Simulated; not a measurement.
A set of 12 reactions (bond dissociation), with CCSD(T)/CBS values in kJ/mol:

```json
{"reaction": "`C[SiH](C)[SiH2]F` → `C[SiH]C`• + `F[SiH2]`•", "ΔE": "342.9"}
{"reaction": "`C[Si](Cl)(Cl)Cl` → `[CH2][Si](Cl)(Cl)Cl`• + H•", "ΔE": "461.9"}
{"reaction": "`C[O][In]([Cl])[Cl]` → `[CH3]`• + `[O][In]([Cl])[Cl]`•", "ΔE": "412.3"}
{"reaction": "`[OH][Ga]([F])[F]` → F• + `[OH][Ga][F]`•", "ΔE": "540.8"}
{"reaction": "`[NH2][AlH][GeH2][F]` → `[NH2][AlH]`• + `[F][GeH2]`•", "ΔE": "315.4"}
{"reaction": "`C[O][Ga]([CH3])[SH]` → `[CH3][Ga][SH]`• + `C[O]`•", "ΔE": "424.6"}
{"reaction": "`[CH3][Sn]([Cl])([Cl])[Cl]` → `[CH3]`• + `[Cl][Sn]([Cl])[Cl]`•", "ΔE": "314.4"}
{"reaction": "`[F][InH][SiH3]` → `[F][InH]`• + `[SiH3]`•", "ΔE": "273.9"}
{"reaction": "`CO[SiH](S)Cl` → `C[O]`• + `S[SiH]Cl`•", "ΔE": "509.9"}
{"reaction": "`C[Si](Cl)(Cl)Cl` → `[CH3]`• + `Cl[Si](Cl)Cl`•", "ΔE": "413.5"}
{"reaction": "`[OH][In]([SH])[O][SiH3]` → `[OH][In][O][SiH3]`• + `[SH]`•", "ΔE": "322.2"}
{"reaction": "`[OH][SnH2][OH]` → `[OH]`• + `[OH][SnH2]`•", "ΔE": "419.4"}
```

Gas-phase electronic energies from the program, PBE0-D4/def2-TZVP geometries. CCSD(T)/CBS adds triple-zeta CCSD(T) − MP2 to the extrapolated MP2 energy (def2 sets, frozen cores). This one scheme is used for every species, atoms too. Functionals use def2-TZVPP. B3LYP here is the variant with VWN-RPA as its local correlation; programs differ in this. No spin–orbit coupling; open shells (•) take unrestricted orbitals. Spin–orbit coupling would lower the free atoms: a little for F. Elements past krypton have def2 core potentials. Bonds to Ga, Ge, In, Sn are less sure, by a few kJ/mol each and by 10 to 20 or more in all where they break to atoms, as the def2 sets lack core-valence functions. Scalar relativity is left out up to krypton. Each species was taken in one conformer, which may not be the lowest.

(1) Give the mean, mean absolute and largest difference (level minus CCSD(T)/CBS, kJ/mol) for: LDA (SPW92), BLYP-D4, r2SCAN-D4, B3LYP-D4, BHLYP-D4, ωB97X-V, ωB97M-V, PBE, revPBE, BLYP, r2SCAN, HF/def2-QZVPP, HF/CBS(def2), CCSD/CBS(def2). (Estimate.)

The largest T1 diagnostic in the set is 0.021, for `[F][InH]`• (customary mark 0.045).

CCSD(T)/CBS is a level of theory with its own doubt, and the functionals carry their triple-zeta basis error, so these figures describe this set and don't rank the functionals.

Answers

(1) The calculation gave: 
```tsv
level	mean	mean absolute	largest
LDA (SPW92)	33.3	33.3	86.2
BLYP-D4	-39.1	39.1	-57.2
r2SCAN-D4	-34.5	34.5	-47.6
B3LYP-D4	-31.7	31.7	-45.8
BHLYP-D4	-34.5	34.5	-53.7
ωB97X-V	-7.4	8.6	-20.7
ωB97M-V	-10.0	10.8	-26.9
PBE	-31.6	31.6	-59.3
revPBE	-53.0	53.0	-85.5
BLYP	-51.9	51.9	-75.5
r2SCAN	-36.3	36.3	-50.4
HF/def2-QZVPP	-129.2	129.2	-179.5
HF/CBS(def2)	-129.2	129.2	-179.4
CCSD/CBS(def2)	-8.5	8.5	-14.2
```

Wall times of runs on species here (2 to 14 atoms): BLYP-D4/def2-TZVPP single point (30 runs), 0.4 to 16 s each on 2 to 4 threads, plus one NVIDIA H100 GPU for one of the runs; r2SCAN-D4/def2-TZVPP single point (30 runs), 0.9 to 19 s each on 2 to 4 threads, plus one NVIDIA H100 GPU for one of the runs; CCSD(T)/def2-QZVPP single point (7 runs), 2.7 s to 5.4 min each on 2 threads, plus one NVIDIA H100 GPU for 2 of the runs; PBE0-D4/def2-TZVP vibrational analysis (29 runs), 2.7 s to 6.3 min each on 2 to 4 threads, plus one NVIDIA H100 GPU for 2 of the runs. They ran on various AMD EPYC, Arm Neoverse and Intel Xeon processors (where recorded). Some hosts and some GPUs were shared, so the times are rough. The program was a development build.
